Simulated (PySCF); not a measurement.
Species: C5H4FN3.
SMILES with atom numbers: `[F:1]/[CH:2]=[CH:3]/[c:4]1[n:5][cH:6][n:7][cH:8][n:9]1` (hydrogens: H10 on C2; H11 on C3; H12 on C6; H13 on C8)

Geometry (PBE0-D3(BJ)/def2-SVP, Å), atoms numbered from 1 in this order:
```
atom  x, y, z in Å
F1     3.466   -0.470   -0.315
C2     2.158   -0.492   -0.471
C3     1.332    0.128    0.378
C4    -0.113    0.099    0.197
N5    -0.623   -0.569   -0.850
C6    -1.942   -0.548   -0.945
N7    -2.774    0.065   -0.105
C8    -2.167    0.695    0.895
N9    -0.857    0.750    1.100
H10    1.820   -1.054   -1.346
H11    1.718    0.678    1.238
H12   -2.391   -1.085   -1.790
H13   -2.805    1.219    1.618
```

Computed with PySCF, PBE0-D3(BJ)/def2-SVP geometry optimisation, gas phase.

Take the most abundant isotopes and a rigid rotor. The values belong to one conformer with, in the numbering `[F:1]/[CH:2]=[CH:3]/[c:4]1[n:5][cH:6][n:7][cH:8][n:9]1`, C2–C3–C4–N5 0°.

(1) What are A, B and C (MHz)?

(2) Classify the top.

(3) What does the inertial defect say?

(4) Predict some low-J microwave lines.

(5) Estimate the classical rotational partition function at 10 K, 50 K and 298.15 K.

Results:

(1) Ia = 88.13, Ib = 558.89, Ic = 647.02 u·Å²; 505379 MHz·u·Å²/I gives A = 5735, B = 904.3, C = 781.1 MHz.

(2) A near-prolate asymmetric top: κ = (2 × 904.3 − 5735 − 781.1)/(5735 − 781.1) = -0.95.

(3) Planar: Δ = Ic − Ia − Ib = 0.00 u·Å². For a rigid frame Δ = −2 Σ m c², so it vanishes when all atoms lie in the ab plane; here none is more than 0.01 Å from it.

(4) The dipole components are |μa| = 0.20 D, |μb| = 0.54 D, |μc| = 0.00 D; the mirror of this Cs structure is the ab plane, so μc vanishes by symmetry and there are no c-type lines. The squared components, which scale the intensities, stand as 0.14 : 1.00 (a : b). Some lines, for components of 0.1 D or more:

```json
{"type": "a", "branch": "Q", "J(Ka,Kc)": "2(1,1) ← 2(1,2)", "MHz": "369", "lower level (cm⁻¹)": "0.326"}
{"type": "a", "branch": "R", "J(Ka,Kc)": "1(0,1) ← 0(0,0)", "MHz": "1685", "lower level (cm⁻¹)": "0.000"}
{"type": "a", "branch": "R", "J(Ka,Kc)": "2(1,2) ← 1(1,1)", "MHz": "3248", "lower level (cm⁻¹)": "0.217"}
{"type": "a", "branch": "R", "J(Ka,Kc)": "2(0,2) ← 1(0,1)", "MHz": "3368", "lower level (cm⁻¹)": "0.056"}
{"type": "a", "branch": "R", "J(Ka,Kc)": "2(1,1) ← 1(1,0)", "MHz": "3494", "lower level (cm⁻¹)": "0.221"}
{"type": "b", "branch": "Q", "J(Ka,Kc)": "1(1,0) ← 1(0,1)", "MHz": "4954", "lower level (cm⁻¹)": "0.056"}
{"type": "b", "branch": "Q", "J(Ka,Kc)": "2(1,1) ← 2(0,2)", "MHz": "5079", "lower level (cm⁻¹)": "0.169"}
{"type": "b", "branch": "R", "J(Ka,Kc)": "1(1,1) ← 0(0,0)", "MHz": "6516", "lower level (cm⁻¹)": "0.000"}
{"type": "b", "branch": "R", "J(Ka,Kc)": "2(1,2) ← 1(0,1)", "MHz": "8078", "lower level (cm⁻¹)": "0.056"}
{"type": "b", "branch": "Q", "J(Ka,Kc)": "2(2,0) ← 2(1,1)", "MHz": "14494", "lower level (cm⁻¹)": "0.338"}
{"type": "b", "branch": "Q", "J(Ka,Kc)": "2(2,1) ← 2(1,2)", "MHz": "14861", "lower level (cm⁻¹)": "0.326"}
{"type": "b", "branch": "R", "J(Ka,Kc)": "2(2,1) ← 1(1,0)", "MHz": "17985", "lower level (cm⁻¹)": "0.221"}
{"type": "b", "branch": "R", "J(Ka,Kc)": "2(2,0) ← 1(1,1)", "MHz": "18111", "lower level (cm⁻¹)": "0.217"}
```

(5) Point group Cs, symmetry number σ = 1; q = (√π/σ)·√((kT/h)³/(ABC)), k/h = 20836.6 MHz/K: 2650 at 10 K, 29600 at 50 K, 431000 at 298.15 K.

PBE0-D3(BJ)/def2-SVP frequencies: not computed here. These are rigid-rotor constants of the computed structure; measured ground-state constants (B0) also hold zero-point vibration. Quadrupole hyperfine structure (14N) is left out.

Run time: the PBE0-D3(BJ)/def2-SVP geometry optimisation behind this (13 atoms in its input) took 45 s on one thread of Arm Neoverse V1, with a peak memory of 0.71 GiB. The host was shared, so the time is rough.
